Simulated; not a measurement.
Results of a calculation; reference values are marked as such.
Mt XXIV, configuration [Xe] 4f14 5d(3/2: 4, 5/2: 5) 5f(5/2: 6, 7/2: 1) 6s2 (not the ground configuration). Code: a radial shooting solver on a logarithmic mesh with Libxc functionals. Model: Dirac Kohn-Sham, relativistic LDA (MacDonald-Vosko exchange, VWN5 correlation), spin-unpolarised, spherical densities, finite nucleus; Fermi nuclear charge, rms radius 6.02 fm (estimated from 0.836 A^(1/3) + 0.57 fm). Some entries of the table are withheld. Estimate them.

orbital  occ.  eigenvalue (hartree)  r(max) (bohr)  <1/r> (bohr^-1)
1s1/2       2             -6496.080       0.005724            172.3
2s1/2       2             -1319.369        0.03675            45.68
2p1/2       2             -1284.132        0.02446            46.05
2p3/2       4             -949.1165        0.03586            27.72
3s1/2       2             -366.0715         0.1052              (1)
3p1/2       2             -349.1237        0.09597              (2)
3p3/2       4             -268.4574         0.1181              (3)
3d3/2       4             -242.0778        0.08940            11.17
3d5/2       6             -227.6900        0.09492            10.40
4s1/2       2             -117.2592         0.2326            6.915
4p1/2       2             -109.0628         0.2269            6.832
4p3/2       4             -86.20408         0.2677            5.157
4d3/2       4             -73.43991         0.2533            4.997
4d5/2       6             -69.59893         0.2640            4.720
4f5/2       6             -52.75655         0.2160            4.511
4f7/2       8             -51.62827         0.2205            4.407
5s1/2       2             -43.91729         0.4623            3.240
5p1/2       2             -40.26961            (4)            3.143
5p3/2       4             -33.52494            (5)            2.511
5d3/2       4                   (6)         0.5570            2.340
5d5/2       5                   (7)         0.5773            2.235
6s1/2       2             -21.13040         0.8649            1.659
5f5/2       6             -20.45680            (8)            1.970
5f7/2       1             -20.20140            (9)            1.935

Answer. 
(1) 3s1/2 <1/r> (bohr^-1): 16.16
(2) 3p1/2 <1/r> (bohr^-1): 16.16
(3) 3p3/2 <1/r> (bohr^-1): 11.26
(4) 5p1/2 r(max) (bohr): 0.4668
(5) 5p3/2 r(max) (bohr): 0.5410
(6) 5d3/2 eigenvalue (hartree): -28.10070
(7) 5d5/2 eigenvalue (hartree): -27.05455
(8) 5f5/2 r(max) (bohr): 0.6072
(9) 5f7/2 r(max) (bohr): 0.6167

Run time: the run behind this took 0.13 s (wall time) on one thread (processor not recorded).
